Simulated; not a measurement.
Values are calculated unless marked as measured or tabulated.
Th II, configuration [Rn] 6d1 7s2. Level of theory: scalar-relativistic Kohn-Sham, r2SCAN, spin-unpolarised, spherical densities, finite nucleus; meta-GGA in the generalised Kohn-Sham scheme; Fermi nuclear charge, rms radius 5.7848 fm (a radial shooting solver on a logarithmic mesh with Libxc functionals).

Local quantities along the radius. ELF = 1/(1 + alpha^2) is the electron localisation function; alpha = (tau - tau_W)/tau_unif compares the Pauli kinetic energy density with that of the uniform gas; -r V(r) is the screened charge that the Kohn-Sham potential presents (atomic units); s = |grad rho|/(2 (3 pi^2)^(1/3) rho^(4/3)) is the reduced gradient. tau is taken from the large components.

| r (bohr) | ELF | alpha | -r V(r) | s |
|---|---|---|---|---|
| 0.0005596 | 1.000 | 0.01787 | 89.72 | 1.270 |
| 0.0007707 | 1.000 | 0.01949 | 89.59 | 1.061 |
| 0.00107 | 1.000 | 0.02199 | 89.40 | 0.8991 |
| 0.001473 | 0.999 | 0.02575 | 89.14 | 0.7847 |
| 0.002029 | 0.999 | 0.03176 | 88.80 | 0.7064 |
| 0.002816 | 0.998 | 0.04222 | 88.31 | 0.6585 |
| 0.003879 | 0.996 | 0.06092 | 87.66 | 0.6405 |
| 0.005341 | 0.990 | 0.09840 | 86.79 | 0.6502 |
| 0.007415 | 0.967 | 0.1857 | 85.62 | 0.6869 |
| 0.01021 | 0.863 | 0.3980 | 84.11 | 0.7338 |
| 0.01406 | 0.561 | 0.8844 | 82.04 | 0.7224 |
| 0.01952 | 0.337 | 1.404 | 79.44 | 0.5201 |
| 0.02688 | 0.475 | 1.052 | 76.27 | 0.2998 |
| 0.03732 | 0.720 | 0.6229 | 72.27 | 0.3191 |
| 0.05139 | 0.677 | 0.6905 | 67.41 | 0.4478 |
| 0.07077 | 0.376 | 1.289 | 61.57 | 0.4128 |
| 0.09825 | 0.510 | 0.9797 | 54.95 | 0.2027 |
| 0.1353 | 0.706 | 0.6457 | 47.73 | 0.3465 |
| 0.1863 | 0.364 | 1.321 | 39.78 | 0.4422 |
| 0.2587 | 0.514 | 0.9727 | 31.89 | 0.1494 |
| 0.3562 | 0.707 | 0.6437 | 24.51 | 0.3699 |
| 0.4905 | 0.360 | 1.333 | 18.02 | 0.5450 |
| 0.6809 | 0.550 | 0.9043 | 13.08 | 0.3303 |
| 0.9377 | 0.574 | 0.8617 | 9.091 | 0.5666 |
| 1.291 | 0.362 | 1.328 | 6.169 | 0.5763 |
| 1.793 | 0.624 | 0.7768 | 4.263 | 0.6428 |
| 2.469 | 0.358 | 1.340 | 2.871 | 0.9522 |
| 3.4 | 0.326 | 1.436 | 2.279 | 0.9785 |
| 4.72 | 0.645 | 0.7420 | 1.912 | 1.769 |
| 6.5 | 0.417 | 1.183 | 1.183 | 4.891 |
| 8.951 | 0.018 | 7.352 | 0.9201 | 19.75 |

On this mesh the ELF has minima near r = 0.020, 0.083, 0.22, 0.58, 1.3, 2.9 bohr, which separate the shells, and maxima near 0.044 (0.74), 0.14 (0.71), 0.36 (0.71), 0.80 (0.66), 1.8 (0.62), 4.7 (0.64).

Timing: the calculation behind this took 0.21 s on one thread of Arm Neoverse N1. The host was shared with other jobs.
